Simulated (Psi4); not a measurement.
Input for Psi4:
```
memory 2 GB

molecule {
0 2
  Si   -2.00928681    0.31082660    1.04009462
  Si   -0.99917176    1.88841840   -0.30786964
  Si    1.33189105    1.86714352   -0.19955031
  Si    2.16544122   -0.29385339   -0.43750807
  Si    0.52549777   -1.90244534   -0.79030876
  Si   -1.22044177   -1.84448819    0.75266407
  H    -1.87499552    0.71935075    2.45827646
  H    -1.55553093    3.23387203   -0.11514543
  H    -1.38026573    1.55425403   -1.69439246
  H     1.70927656    2.39928772    1.12036694
  H     1.97417437    2.80156719   -1.13565077
  H     3.19097114   -0.33738215   -1.48875925
  H     2.91262466   -0.65638541    0.77738508
  H     1.09306438   -3.24634636   -0.95936981
  H    -0.08846579   -1.63116720   -2.10228082
  H    -0.77260544   -2.47247584    2.00725274
  H    -2.32326312   -2.72299726    0.32701094
}

set basis sto-3g
set reference uks

energy('pbe')
print_variables()
```

Task: Predict the number of basis functions from PBE/STO-3G (Psi4).

Result: 65

Task: What nuclear repulsion energy does PBE/STO-3G give?

Result: 663.8182 Eh

Task: Estimate the dipole moment that PBE/STO-3G returns for this input.

Result: 0.46 D

Task: Estimate the total energy that PBE/STO-3G returns for this input.

Result: -1722.4818 Eh

Task: Give the <S^2> at the level PBE/STO-3G.

Result: 0.751

These values belong to the state on which the SCF converged, which isn't shown to be the lowest.
